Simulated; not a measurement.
`C=CCS(C)(=O)=O` + `[CH3][SnH3]` → `C=[CH][SnH2][CH3]` + `CS(C)(=O)=O` at 298.15 K and 1 bar (formal exchange of groups at a C–C bond).

Gas-phase electronic energies from the program, PBE0-D4/def2-TZVP geometries. CCSD(T)/CBS adds triple-zeta CCSD(T) − MP2 to the extrapolated MP2 energy (def2 sets, frozen cores). Elements past krypton have def2 core potentials. For Sn outer-core shells are correlated without core-valence functions, which leaves a few kJ/mol of doubt a bond. One conformer a species, not always the lowest.

```json
{"species": "`C=CCS(C)(=O)=O`", "CCSD(T)/CBS energy (Eh)": "-705.11236", "H − E (kJ/mol)": "337.2", "S (J/(mol·K))": "370.1"}
{"species": "`[CH3][SnH3]`", "CCSD(T)/CBS energy (Eh)": "-255.66383", "H − E (kJ/mol)": "162.1", "S (J/(mol·K))": "284.7"}
{"species": "`C=[CH][SnH2][CH3]`", "CCSD(T)/CBS energy (Eh)": "-332.95755", "H − E (kJ/mol)": "261.6", "S (J/(mol·K))": "357.2"}
{"species": "`CS(C)(=O)=O`", "CCSD(T)/CBS energy (Eh)": "-627.82363", "H − E (kJ/mol)": "243.1", "S (J/(mol·K))": "313.4"}
```

H − E and S are ideal-gas, rigid-rotor, harmonic terms from PBE0-D4/def2-TZVP, for one conformer and one mirror image of each species. 1 Eh = 2625.50 kJ/mol, R = 8.31446 J/(mol·K).

Problem. By hand: ΔE, ΔH, ΔS and ΔG.

Solution. ΔE = (-332.95755) + (-627.82363) − (-705.11236) − (-255.66383) = -0.00499 Eh = -13.1 kJ/mol. Δ(H − E) = 261.6 + 243.1 − 337.2 − 162.1 = 5.4, so ΔH = -7.7 kJ/mol. ΔS = 357.2 + 313.4 − 370.1 − 284.7 = 15.8 J/(mol·K). ΔG = -7.7 − 298.15 × (15.8)/1000 = -12.4 kJ/mol.

Problem. By hand: the equilibrium constant, and the temperature at which ΔG would vanish if ΔH and ΔS stayed fixed.

Solution. log₁₀ K = −ΔG/(RT ln 10) = 2.2. ΔH and −TΔS have one sign here, so there is no such temperature.

TΔS isn't small against ΔH here. A doubt of 5 kJ/mol in ΔE shifts log₁₀ K by 0.9 here. Other conformers and mirror images would add mixing entropy, several J/(mol·K) or more a flexible species. These are equilibria of isolated gas molecules and say nothing of rates. Largest T1 diagnostic: 0.015 (customary marks: 0.02 for closed shells, 0.045 for open ones).

Wall times of runs on species here (8 to 15 atoms): PBE0-D4/def2-TZVP relaxation (4 runs), 4.8 to 49 s each on 2 to 4 threads, plus one NVIDIA H100 GPU for one of the runs; PBE0-D4/def2-TZVP vibrational analysis (4 runs), 30 s to 2.8 min each on 2 to 4 threads, plus one NVIDIA H100 GPU for one of the runs. They ran on various AMD EPYC, Arm Neoverse and Intel Xeon processors (where recorded). Some hosts and some GPUs were shared, so the times are rough. The program was a development build.
